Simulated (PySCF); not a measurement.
Isomers of C4H7FO2Si, mass 134.020 u with the commonest isotopes. Method used: CAM-B3LYP/def2-SVPD in PySCF (dipole) on a GFN2-xTB geometry, gas phase. One conformer each, none proved a minimum here; rigid rotors.

Question: Order these by rotational constant B, largest first.
A. `[CH3:1][C:2]1=[C:3]([O:4][SiH2:5][OH:6])[C@H:7]1[F:8]` with C2–C3–O4–Si5 165°, C3–O4–Si5–O6 -16°, O4–Si5–O6–H -23°
B. `[CH3:1][O:2][C:3]1=[CH:4][O:5][Si@H:6]([F:7])[CH2:8]1` with C1–O2–C3–C4 1°
C. `[O:1]=[C:2]([O:3][CH:4]1[CH2:5][CH2:6]1)[SiH2:7][F:8]` with O1–C2–O3–C4 0°, C2–O3–C4–C5 146°, O1–C2–Si7–F8 172°
D. `[O:1]=[C:2]([OH:3])[C@:4]1([CH2:5][F:6])[CH2:7][SiH2:8]1` with O1–C2–O3–H 0°, O1–C2–C4–C5 170°, C2–C4–C5–F6 161°

Answer: D (1553 MHz), A (1080 MHz), B (981.6 MHz), C (955.8 MHz).

Question: Order these by rotational constant A, smallest first.
A. `[CH3:1][O:2][C:3]1=[CH:4][O:5][Si@H:6]([F:7])[CH2:8]1` with C1–O2–C3–C4 1°
B. `[O:1]=[C:2]([OH:3])[C@:4]1([CH2:5][F:6])[CH2:7][SiH2:8]1` with O1–C2–O3–H 0°, O1–C2–C4–C5 170°, C2–C4–C5–F6 161°
C. `[CH3:1][C:2]1=[C:3]([O:4][SiH2:5][OH:6])[C@H:7]1[F:8]` with C2–C3–O4–Si5 165°, C3–O4–Si5–O6 -16°, O4–Si5–O6–H -23°
D. `[O:1]=[C:2]([O:3][CH:4]1[CH2:5][CH2:6]1)[SiH2:7][F:8]` with O1–C2–O3–C4 0°, C2–O3–C4–C5 146°, O1–C2–Si7–F8 172°

Answer: B (2247 MHz), C (3123 MHz), D (3195 MHz), A (4723 MHz).

Question: Order these by dipole moment, smallest first.
A. `[O:1]=[C:2]([OH:3])[C@:4]1([CH2:5][F:6])[CH2:7][SiH2:8]1` with O1–C2–O3–H 0°, O1–C2–C4–C5 170°, C2–C4–C5–F6 161°
B. `[CH3:1][O:2][C:3]1=[CH:4][O:5][Si@H:6]([F:7])[CH2:8]1` with C1–O2–C3–C4 1°
C. `[CH3:1][C:2]1=[C:3]([O:4][SiH2:5][OH:6])[C@H:7]1[F:8]` with C2–C3–O4–Si5 165°, C3–O4–Si5–O6 -16°, O4–Si5–O6–H -23°
D. `[O:1]=[C:2]([O:3][CH:4]1[CH2:5][CH2:6]1)[SiH2:7][F:8]` with O1–C2–O3–C4 0°, C2–O3–C4–C5 146°, O1–C2–Si7–F8 172°

Answer: A (0.55 D), D (0.99 D), C (1.97 D), B (2.39 D).

```json
{"SMILES": "COC1=CO[Si@H](F)C1", "point group": "C1", "Ia (u·Å²)": "106.99", "Ib (u·Å²)": "514.87", "Ic (u·Å²)": "570.38", "κ": "-0.95", "μa (D)": "2.14", "μb (D)": "0.25", "μc (D)": "1.04"}
{"SMILES": "O=C(OC1CC1)[SiH2]F", "point group": "near Cs", "Ia (u·Å²)": "158.16", "Ib (u·Å²)": "528.74", "Ic (u·Å²)": "640.37", "κ": "-0.86", "μa (D)": "0.81", "μb (D)": "0.53", "μc (D)": "0.22"}
{"SMILES": "CC1=C(O[SiH2]O)[C@H]1F", "point group": "C1", "Ia (u·Å²)": "161.84", "Ib (u·Å²)": "468.03", "Ic (u·Å²)": "601.36", "κ": "-0.79", "μa (D)": "1.12", "μb (D)": "1.58", "μc (D)": "0.37"}
{"SMILES": "O=C(O)[C@]1(CF)C[SiH2]1", "point group": "C1", "Ia (u·Å²)": "224.88", "Ib (u·Å²)": "325.48", "Ic (u·Å²)": "465.28", "κ": "-0.20", "μa (D)": "0.17", "μb (D)": "0.32", "μc (D)": "0.42"}
```

Timing: 4 timed runs behind this (TDDFT CAM-B3LYP/def2-SVPD; inputs of 15 atoms) took 63 s to 1.7 min of wall time each, on one thread of various AMD EPYC and Arm Neoverse processors. The hosts were shared, so the times are rough.
